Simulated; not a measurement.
`CCCCCCCC#N` + `OCF` → `N#CCOCF` + `CCCCCC`  (substitution at a C–C bond)

Calculated with an electronic-structure code (gas phase, PBE0-D4/def2-TZVP geometries, no zero-point term in ΔE). CCSD(T)/CBS is the MP2 limit (def2-TZVPP, def2-QZVPP) plus CCSD(T) − MP2 in def2-TZVPP, frozen cores. DFT in def2-TZVPP. One conformer a species, not always the lowest.

```
             level  ΔE (kcal/mol)
         r2SCAN-D4           15.4
               PBE           15.7
            r2SCAN           15.5
              PBE0           16.6
   CCSD/def2-TZVPP           15.8
CCSD(T)/def2-TZVPP           15.6
SCS-MP2/def2-QZVPP           16.6
      HF/CBS(def2)           15.9
```

(1) What does CCSD(T)/CBS give? (Estimate.)

Largest T1 diagnostic among the species: 0.013.

Answers

(1) The calculation gave: +16.6 kcal/mol. The listed levels differ from it by -1.2, -0.9, -1.1, 0.0, -0.8, -1.0, 0.0, -0.7 kcal/mol.

From PBE to PBE0 (25 % exact exchange), in def2-TZVPP and without D4, ΔE moves by +0.9 kcal/mol.

CCSD(T)/CBS has its own doubt, a few kJ/mol and more with outer-core shells, so smaller differences from it don't rank the levels.

Wall-clock times of runs on species here: CCSD(T)/def2-TZVPP single point (4 runs), 7.5 s to 2.5 min each. They ran on 2 to 5 threads of AMD EPYC 7R13 or Arm Neoverse V2 (where recorded), plus one NVIDIA H100 GPU for 2 of the runs. Some shared hosts and GPUs; development build.
